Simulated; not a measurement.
Harmonic frequencies (cm⁻¹) at PBE0-D4/def2-TZVP from the program: 87, 95, 115, 170, 212, 225, 306, 493, 629, 716, 721, 935, 943, 957, 967, 998, 1224, 1247, 1334, 1400, 1447, 1467, 1468, 1490, 1495, 3038, 3047, 3072, 3094, 3109, 3114, 3162, 3170.

Each molecule was computed in one conformer, which needn't be the lowest.

**Question.** Which molecule is it?
A. `C=C[SiH](C)S`
B. `CC[Si]SC`
C. `CN(C)[Si]N`
D. `CS[SiH]1CC1`

**Answer.** B.

Wall times of runs on species here: PBE0-D4/def2-TZVP vibrational analysis (4 runs), 3.1 to 6.3 min each. They ran on 4 threads of various Arm Neoverse processors. Shared hosts; development build.
